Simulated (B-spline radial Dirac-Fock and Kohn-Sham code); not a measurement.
## How core holes in At⁷⁺ decay

System: At⁷⁺, configuration 1s2 2s2 2p6 3s2 3p6 3d10 4s2 4p6 4d10 4f14 5s2 5p6 5d10, inside a Watson sphere of charge -7 and radius 3 Å (a model of the Madelung potential; inside it an electron's potential energy is raised by 33.6 eV).

Input file task.json (cfg lists n, l and occupation; rrms is the nuclear radius in fm):

```json
{"items": [{
  "Z": 85,
  "q": 7,
  "cfg": [[1, 0, 2], [2, 0, 2], [2, 1, 6], [3, 0, 2], [3, 1, 6], [3, 2, 10], [4, 0, 2], [4, 1, 6], [4, 2, 10], [4, 3, 14], [5, 0, 2], [5, 1, 6], [5, 2, 10]],
  "A": 210,
  "rrms": 5.5391,
  "watson": [-7, 3.0],
  "do": ["binding", "quiet", "decay"],
  "holes": ["K", "L1", "L2", "L3", "M1", "M2", "M3", "M4", "M5", "N1", "N2", "N3", "N4", "N5", "N6", "N7"]
}]}
```

Run with: `python xray_run.py task.json out`

The computed values come from an atomic code on a B-spline grid: independent-particle radiative and Coulomb Auger rates from relativistic LDA hole-state orbitals, with Dirac-Fock energies.

Partial widths are in eV. Coster-Kronig decay leaves a hole in the same principal shell; its rates are the weakest part of the model, often 1.5 to 2.5 times too large and more for N holes. Holes without an open Auger channel, or with an unreliable SCF state, are not listed.

```csv
hole,radiative,Auger,Coster-Kronig,total,fluorescence yield,lifetime (fs)
K (1s),65.8,1.82,0,67.7,0.973,0.00973
L1 (2s),1.63,2.11,11.2,14.9,0.110,0.0442
L2 (2p1/2),2.84,3.02,0.796,6.65,0.427,0.0989
L3 (2p3/2),2.46,4.19,0,6.64,0.370,0.0991
M1 (3s),0.0685,1.40,17.4,18.9,0.00362,0.0348
M2 (3p1/2),0.0772,1.51,11.8,13.4,0.00576,0.0491
M3 (3p3/2),0.0839,1.99,8.31,10.4,0.00808,0.0634
M4 (3d3/2),0.105,2.72,0.0223,2.85,0.0368,0.231
M5 (3d5/2),0.0983,2.89,0,2.98,0.0329,0.221
N1 (4s),0.00306,0.267,11.2,11.5,0.000266,0.0573
N2 (4p1/2),0.00437,0.293,12.3,12.6,0.000346,0.0521
N3 (4p3/2),0.00294,0.328,7.36,7.70,0.000382,0.0855
N4 (4d3/2),0.00258,0.464,6.25,6.71,0.000384,0.0980
N5 (4d5/2),0.00212,0.528,5.23,5.75,0.000368,0.114
N6 (4f5/2),4.41e-05,0.0854,0,0.0854,0.000516,7.71
N7 (4f7/2),4.07e-05,0.0784,0,0.0784,0.000519,8.39
```
